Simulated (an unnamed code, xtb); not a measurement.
One start, two levels: HfI4 (intended: SMILES [I][Hf]([I])([I])[I]), all coordinates scaled by 1.25.

```xyz
5

Hf     0.0016     0.0009    -0.0006
I      0.0118     0.5778    -3.4190
I      0.4872     2.9913     1.6889
I     -3.0484    -1.3678     0.9257
I      2.5478    -2.2023     0.8049
```
Charge 0, spin multiplicity 1.

With GFN2-xTB in xtb 6.7.1 the first stationary point (minimum) lies 75.9 kcal/mol below the start; the intended bonds are there; point group Td.

Q: What does PBE-D3(BJ)/def2-TZVP with def2 ECPs, restricted (unnamed code) give from the same start?

A: The same connectivity: the first stationary point (minimum) lies 143.7 kcal/mol below the start; the intended bonds are there; point group Td.
Distances (Å): Hf1–I2 2.690, Hf1–I3 2.690, Hf1–I4 2.690, Hf1–I5 2.690; angles (°): I2–Hf1–I3 109.5, I2–Hf1–I4 109.5, I2–Hf1–I5 109.5, I3–Hf1–I4 109.5, I3–Hf1–I5 109.5, I4–Hf1–I5 109.5. Spin–orbit coupling is left out, which matters for heavy atoms. Bonds are judged by distance (1.2 times the sum of covalent radii, 1.32 for bridging hydrogen, 1.5 where pieces are held stiffly; atoms across a flat four-ring of two O, N, S or halogen bridges, and doubly bridged s-block atoms, are not joined).
